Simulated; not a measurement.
Two members of one family ([Cu(II)A2B2]), computed with an electronic-structure code in the gas phase. The two geometries come from different levels. HOMO and LUMO are taken over both spins. Binding counts from free atoms in the multiplicity of their measured ground term, without zero-point energy. Sets without diffuse functions give affinities that are too small. The spins of the ions were chosen, not always searched. Names give formal oxidation states. A dash marks a value that wasn't run or was left out as unsound. The structures are stationary points that may keep the symmetry of their start. Remarks come from the PBE and PBE0 runs and from stability tests at other levels; not every state was tested. A HOMO above zero means that the electron is unbound at that level and held by the basis, or that self-interaction error raises the level; the energy of removing that electron tells which. HOMO above LUMO (over both spins in singlets and doublets, within one spin in higher multiplets; at PBE or PBE0), or a gap under 0.15 eV within one spin, warns that the state may not be the lowest or that an electron is smeared out.

First: CuBr2(NCMe)2 (doublet, charge 0, PBE-D4/def2-SVP geometry; oxidised ion triplet, reduced ion singlet).

```tsv
atom	x (Å)	y (Å)	z (Å)
Cu1	-0.919	0.477	-0.760
Br2	-3.042	-0.309	-1.400
N3	-1.033	-0.158	1.172
C4	-1.546	-0.498	2.165
C5	-2.246	-0.924	3.362
H6	-3.326	-1.039	3.133
H7	-2.130	-0.172	4.168
H8	-1.850	-1.897	3.718
Br9	-1.016	2.530	-1.907
N10	1.030	0.090	-1.197
C11	2.043	0.193	-1.771
C12	3.270	0.385	-2.521
H13	4.139	0.455	-1.838
H14	3.194	1.325	-3.105
H15	3.431	-0.458	-3.221
```

```json
{"level": "PBE-D4/def2-SVP", "HOMO (eV)": "-4.81", "LUMO (eV)": "-4.18", "gap (eV)": "0.62", "vertical IE (eV)": "–", "vertical EA (eV)": "–", "binding per atom (eV)": "4.24"}
{"level": "PBE-D4/def2-TZVP", "HOMO (eV)": "-5.13", "LUMO (eV)": "-4.48", "gap (eV)": "0.65", "vertical IE (eV)": "7.77", "vertical EA (eV)": "1.98", "binding per atom (eV)": "4.16"}
{"level": "r2SCAN-D4/def2-TZVP", "HOMO (eV)": "-5.35", "LUMO (eV)": "-4.43", "gap (eV)": "0.92", "vertical IE (eV)": "–", "vertical EA (eV)": "–", "binding per atom (eV)": "4.04"}
{"level": "PBE0-D4/def2-SVP", "HOMO (eV)": "-5.91", "LUMO (eV)": "-3.30", "gap (eV)": "2.61", "vertical IE (eV)": "–", "vertical EA (eV)": "–", "binding per atom (eV)": "4.09"}
{"level": "PBE0-D4/def2-TZVP", "HOMO (eV)": "-6.18", "LUMO (eV)": "-3.48", "gap (eV)": "2.70", "vertical IE (eV)": "7.97", "vertical EA (eV)": "1.98", "binding per atom (eV)": "4.02"}
```

Metal–donor distances: 2 × Br 2.35 Å, 2 × N 2.03 to 2.04 Å. Remarks: gap within one spin near zero at PBE or PBE0 (+1 triplet), HOMO above zero (-1 singlet).

Second: Cu(NH3)2(NCS)2 (doublet, charge 0, r2SCAN-D4/def2-SVP geometry; oxidised ion triplet, reduced ion singlet).

```xyz
15

Cu   -0.201   -0.029   -0.006
N    -1.370   -1.617    0.747
H    -1.547   -2.417    0.137
H    -2.259   -1.387    1.197
H    -0.736   -1.930    1.488
N    -1.743    1.153   -0.831
H    -1.185    1.663   -1.522
H    -2.201    1.844   -0.234
H    -2.483    0.672   -1.347
N     0.969    0.519   -1.427
C     2.150    0.683   -1.569
S     3.717    0.905   -1.807
N     1.000   -0.222    1.482
C     2.169   -0.038    1.686
S     3.718    0.202    2.007
```

Estimate the same table for the second.


```csv
level,HOMO (eV),LUMO (eV),gap (eV),vertical IE (eV),vertical EA (eV),binding per atom (eV)
PBE-D4/def2-SVP,-4.47,-3.91,0.57,–,–,4.08
PBE-D4/def2-TZVP,-4.76,-4.19,0.57,7.34,1.74,4.02
r2SCAN-D4/def2-TZVP,-5.04,-4.15,0.89,–,–,3.86
PBE0-D4/def2-SVP,-5.71,-3.28,2.44,–,–,3.88
PBE0-D4/def2-TZVP,-5.90,-3.42,2.48,7.60,1.91,3.83
```

Metal–donor distances: 4 × N 1.92 to 2.11 Å. Remarks: gap within one spin near zero at PBE or PBE0 (+1 triplet), HOMO above zero (-1 singlet).

Wall times with 15 atoms in the input: PBE-D4/def2-SVP single point (2 runs), 5.5 to 6.5 s each; PBE0-D4/def2-SVP single point (2 runs), 9 to 13 s each; PBE-D4/def2-TZVP single point (6 runs), 6.5 to 32 s each; r2SCAN-D4/def2-TZVP single point (2 runs), 27 to 33 s each; PBE0-D4/def2-TZVP single point (6 runs), 13 s to 3 min each; PBE-D4/def2-SVP relaxation, 1.9 min; r2SCAN-D4/def2-SVP relaxation, 2.1 min. They ran on 4 threads of Arm Neoverse V2. Launch command: `dft run in.yaml --threads 4 --pin off --events-out ev --progress --plain --max-ram 6963MiB`. This isn't a like-for-like benchmark. The hosts were shared, so the times are rough. The program was a development build.
